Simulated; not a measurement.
Reactions of `NC=N[SiH3]`.

Calculated with an electronic-structure code (gas phase, PBE0-D4/def2-TZVP geometries, no zero-point term in ΔE). CCSD(T)/CBS adds triple-zeta CCSD(T) − MP2 to the extrapolated MP2 energy (def2 sets, frozen cores). This one scheme is used for every species, atoms too. Double bonds are as drawn, so ΔE can hold a change between cis and trans. Functionals use def2-TZVPP. No spin–orbit coupling; open shells (•) take unrestricted orbitals. Spin–orbit coupling would lower the free atoms: a little for C, Si. Elements past krypton have def2 core potentials. For Br, Sb outer-core shells are correlated without core-valence functions, so the limit isn't a true one: a few kJ/mol of doubt a bond, and 10 to 20 or more in all where bonds break to atoms. Scalar relativity is left out up to krypton. Each species was taken in one conformer, which may not be the lowest.

```csv
reaction,PBE0-D4 (kcal/mol),ωB97X-V (kcal/mol),MP2/CBS(def2) (kcal/mol)
`N/C=N/[SiH3]` + `C[CH2][AlH][Br]` → `[SiH3][CH2][AlH][Br]` + `C/N=C\N`,12.7,13.3,13.8
`N/C=N/[SiH3]` + `C=N` → `C=N/C=N/[SiH3]` + NH₃,6.3,6.0,4.4
`N/C=N/[SiH3]` + `N=[C](N)[AlH][F]` → `N/C=N/[SiH2]N` + `N=[CH][AlH][F]`,-8.9,-10.8,-12.9
`N/C=N/[SiH3]` + `C[SiH2]O[SiH2]N` → `N[SiH2]O[SiH2][SiH3]` + `C/N=C\N`,28.7,30.6,34.7
`N/C=N/[SiH3]` → `C=N[SiH2]N`,-5.3,-7.3,-9.8
`N/C=N/[SiH3]` → C• + 6 H• + 2 N• + Si•,846.5,852.7,854.3
`N/C=N/[SiH3]` + `C[O][Sb]([CH3])[O]C` → `C[O][Sb]([SiH3])[O]C` + `C/N=C\N`,22.3,24.6,27.4
`N/C=N/[SiH3]` → `N=C(N)[SiH3]`,17.1,17.4,18.3
`N/C=N/[SiH3]` + H–F → `F/C=N/[SiH3]` + NH₃,9.9,7.5,11.4
`N/C=N/[SiH3]` → `N=C[SiH2]N`,7.1,5.7,4.6
```

(1) Give the CCSD(T)/CBS values in the same order. (Best estimate.)

Largest T1 diagnostic: 0.015, for `C[O][Sb]([SiH3])[O]C`.

## Answers

(1) Computed: 12.9, 4.4, -13.4, 31.6, -10.3, 845.0, 25.2, 17.0, 9.2, 2.9 kcal/mol.

Wall times of runs on species here (2 to 15 atoms): PBE0-D4/def2-TZVPP single point (19 runs), 0.15 to 11 s each on 2 to 4 threads, plus one NVIDIA H100 GPU for 3 of the runs; PBE0-D4/def2-TZVP vibrational analysis (13 runs), 1.2 s to 4.4 min each on 2 to 4 threads, plus one NVIDIA H100 GPU for one of the runs. They ran on various AMD EPYC, Arm Neoverse and Intel Xeon processors (where recorded). Some hosts and some GPUs were shared, and the program was a development build.
